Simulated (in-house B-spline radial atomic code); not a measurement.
Ionisation energies along the 54-electron series, configuration 1s2 2s2 2p6 3s2 3p6 3d10 4s2 4p6 4d10 4f5/2(6) 4f7/2(2), as differences of self-consistent energies. Dirac energy differences include first-order Breit, QED and recoil terms. NIST's values go from ground level to ground level; the uncertainty of those that are theory runs from under 0.1 % in few-electron ions to several per cent in heavy many-electron ones. Computed with an all-electron radial atomic-structure program (B-spline basis): Dirac-Hartree-Fock, jj configuration that fills j = l - 1/2 first, finite nuclei.

A number in brackets counts the electrons of a j subshell.

```tsv
ion	configuration after	ionisation energy (eV)	IE/(q+1)² (eV)	-ε less Coulomb ΔSCF (eV)	Breit and QED recoil part (eV)	tabulated value (eV)	computed minus tabulated (eV)
Au25+	[Kr] 4d10 4f5/2(6) 4f7/2(1)	803.2	1.1882	3.0787	0.1947	820	-16.8
Hg26+	[Kr] 4d10 4f5/2(6) 4f7/2(1)	860.6	1.1806	3.0905	0.19316	880	-19.4
Tl27+	[Kr] 4d10 4f5/2(6) 4f7/2(1)	?	?	?	?	?	?
Pb28+	[Kr] 4d10 4f5/2(6) 4f7/2(1)	980.7	1.1661	3.1122	0.18676	990	-9.3
Bi29+	[Kr] 4d10 4f5/2(6) 4f7/2(1)	?	?	?	?	?	?
Po30+	[Kr] 4d10 4f5/2(6) 4f7/2(1)	1107.7	1.1526	3.1314	0.17571	1120	-12.3
At31+	[Kr] 4d10 4f5/2(6) 4f7/2(1)	1173.8	1.1462	3.1402	0.16838	1180	-6.2
Rn32+	[Kr] 4d10 4f5/2(6) 4f7/2(1)	1241.6	1.1401	3.1485	0.15978	1250	-8.4
Fr33+	[Kr] 4d10 4f5/2(6) 4f7/2(1)	?	?	?	?	?	?
Ra34+	[Kr] 4d10 4f5/2(6) 4f7/2(1)	1382.3	1.1284	3.1636	0.13872	1390	-7.7
Ac35+	[Kr] 4d10 4f5/2(6) 4f7/2(1)	1455.2	1.1229	3.1704	0.1262	1460	-4.8
Th36+	[Kr] 4d10 4f5/2(6) 4f7/2(1)	1529.9	1.1175	3.1769	0.11225	1530	-0.1
Pa37+	[Kr] 4d10 4f5/2(6) 4f7/2(1)	1606.2	1.1124	3.1829	0.096945	1600	6.2
U38+	[Kr] 4d10 4f5/2(6) 4f7/2(1)	1684.3	1.1074	3.1885	0.080123	1670	14.3
Np39+	[Kr] 4d10 4f5/2(6) 4f7/2(1)	1764.0	1.1025	3.1938	0.061897	1740	24.0
Pu40+	[Kr] 4d10 4f5/2(6) 4f7/2(1)	1845.5	1.0979	3.1987	0.042068	1820	25.5
Am41+	[Kr] 4d10 4f5/2(6) 4f7/2(1)	1928.6	1.0933	3.2033	0.020725	1900	28.6
Cm42+	[Kr] 4d10 4f5/2(6) 4f7/2(1)	2013.5	1.089	3.2075	-0.0021463	1980	33.5
Bk43+	[Kr] 4d10 4f5/2(6) 4f7/2(1)	2100.0	1.0847	3.2114	-0.026683	2050	50.0
Cf44+	[Kr] 4d10 4f5/2(6) 4f7/2(1)	2188.2	1.0806	3.215	-0.052884	2130	58.2
Es45+	[Kr] 4d10 4f5/2(6) 4f7/2(1)	2278.1	1.0766	3.2182	-0.080767	2220	58.1
Fm46+	[Kr] 4d10 4f5/2(6) 4f7/2(1)	2369.7	1.0728	3.2212	-0.11039	2300	69.7
```

Problem. Fill in the row of Tl27+.

Solution. ionisation energy (eV): 919.8; IE/(q+1)² (eV): 1.1732; -ε less Coulomb ΔSCF (eV): 3.1016; Breit and QED recoil part (eV): 0.19053; tabulated value (eV): 930; computed minus tabulated (eV): -10.2.

Problem. Fill in the row of Bi29+.

Solution. ionisation energy (eV): 1043.3; IE/(q+1)² (eV): 1.1592; -ε less Coulomb ΔSCF (eV): 3.1221; Breit and QED recoil part (eV): 0.18183; tabulated value (eV): 1060; computed minus tabulated (eV): -16.7.

Problem. Fill in the row of Fr33+.

Solution. ionisation energy (eV): 1311.1; IE/(q+1)² (eV): 1.1341; -ε less Coulomb ΔSCF (eV): 3.1563; Breit and QED recoil part (eV): 0.14991; tabulated value (eV): 1320; computed minus tabulated (eV): -8.9.

Time and hardware: 44 timed runs behind this needed 0.53 to 1.9 s of wall time each (median 0.9 s), on one thread (processor not recorded).
